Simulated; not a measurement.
Polarisability of the rutherfordium ion Rf3+, [Rn] 5f14 7s1, at imaginary frequency. All-electron calculation, scalar-relativistic Kohn-Sham, LDA (Slater exchange, Perdew-Wang correlation), spin-polarised, spherical densities, finite nucleus; open shells are filled with parallel spins first (spin-orbit coupling, left out, can overturn this in heavy ions); Fermi nuclear charge, rms radius 5.95 fm (estimated from 0.836 A^(1/3) + 0.57 fm). Program: a radial shooting solver on a logarithmic mesh with Libxc functionals. Response by self-consistent Sternheimer equations with the Hartree and adiabatic LDA kernel, the relativistic mass of each level held fixed and spin-orbit coupling left out.

w (hartree)  alpha1(iw) (bohr^3)  alpha2(iw) (bohr^5)
0.00266                    14.99                346.5
0.0143                     14.97                319.9
0.0360                     14.87                228.8
0.0697                     14.55                132.1
0.118                      13.80                79.83
0.186                      12.45                56.29
0.280                      10.52                44.09
0.413                      8.366                35.34
0.605                      6.399                27.19
0.892                      4.776                19.39
1.35                       3.418                12.67
2.12                       2.233                7.452
3.59                       1.239                3.704
6.94                      0.5123                1.360
17.5                      0.1189               0.2755

Static values: alpha1 = 14.99 bohr^3 (2.222 angstrom^3; uncoupled 24.04), alpha2 = 347.6 bohr^5, alpha3 = 628.0 bohr^7. C6 = 96.13, C8 = 3013, triple-dipole C9 = 913.4 atomic units. One-pole (London) frequency 4 C6 / (3 alpha1^2) = 0.570 hartree, against 1.059 for minus the highest occupied eigenvalue.

Timing: the calculation behind this took 2 s of wall time on one thread (processor not recorded).
